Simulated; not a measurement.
Reactions of `CB[SiH2]S`.

Calculated with an electronic-structure code (gas phase, PBE0-D4/def2-TZVP geometries, no zero-point term in ΔE). CCSD(T)/CBS adds triple-zeta CCSD(T) − MP2 to the extrapolated MP2 energy (def2 sets, frozen cores). This one scheme is used for every species, atoms too. No spin–orbit coupling; open shells (•) take unrestricted orbitals. Spin–orbit coupling would lower the free atoms: a little for B, C, S, Si. def2 core potentials past Kr. Bonds to Sb are less sure, by a few kJ/mol each and by 10 to 20 or more in all where they break to atoms, as the def2 sets lack core-valence functions. One conformer a species, not always the lowest.

```json
{"reaction": "`CB[SiH2]S` + `OC[SiH2][SbH2]` → `CB[SiH2]O` + `SC[SiH2][SbH2]`", "MP2/CBS(def2) (eV)": "-0.87", "CCSD(T)/CBS(def2) (eV)": "-0.80"}
{"reaction": "`CB[SiH2]S` → `BC` + `[SiH]S`", "MP2/CBS(def2) (eV)": "1.65", "CCSD(T)/CBS(def2) (eV)": "1.54"}
{"reaction": "`CB[SiH2]S` → `B[SiH2]CS`", "MP2/CBS(def2) (eV)": "1.40", "CCSD(T)/CBS(def2) (eV)": "1.37"}
{"reaction": "`CB[SiH2]S` + CH₃SH → `CB[SiH2]SC` + H₂S", "MP2/CBS(def2) (eV)": "-0.03", "CCSD(T)/CBS(def2) (eV)": "-0.02"}
{"reaction": "`CB[SiH2]S` → `CBS` + `[SiH2]`", "MP2/CBS(def2) (eV)": "2.00", "CCSD(T)/CBS(def2) (eV)": "1.84"}
{"reaction": "`CB[SiH2]S` → B• + C• + 7 H• + S• + Si•", "MP2/CBS(def2) (eV)": "38.18", "CCSD(T)/CBS(def2) (eV)": "38.06"}
{"reaction": "`CB[SiH2]S` + `OCF` → `FCOB[SiH2]S` + CH₄", "MP2/CBS(def2) (eV)": "-1.33", "CCSD(T)/CBS(def2) (eV)": "-1.33"}
{"reaction": "`CB[SiH2]S` + HCl → `CB[SiH2]Cl` + H₂S", "MP2/CBS(def2) (eV)": "-0.36", "CCSD(T)/CBS(def2) (eV)": "-0.36"}
{"reaction": "`CB[SiH2]S` → `[SiH3]CBS`", "MP2/CBS(def2) (eV)": "-0.76", "CCSD(T)/CBS(def2) (eV)": "-0.70"}
{"reaction": "`CB[SiH2]S` + `N#CC(N)O[SiH3]` → `CBC(N)C#N` + `[SiH3]O[SiH2]S`", "MP2/CBS(def2) (eV)": "-2.42", "CCSD(T)/CBS(def2) (eV)": "-2.28"}
```

Largest T1 diagnostic: 0.016, for `[SiH]S`.

Wall times of runs on species here (2 to 14 atoms): PBE0-D4/def2-TZVP relaxation (21 runs), 0.6 s to 1.9 min each on 2 to 4 threads, plus one NVIDIA H100 GPU for one of the runs; PBE0-D4/def2-TZVP vibrational analysis (17 runs), 0.9 s to 4.3 min each on 2 to 4 threads. They ran on various AMD EPYC, Arm Neoverse and Intel Xeon processors (where recorded). Some hosts and some GPUs were shared, and the program was a development build.
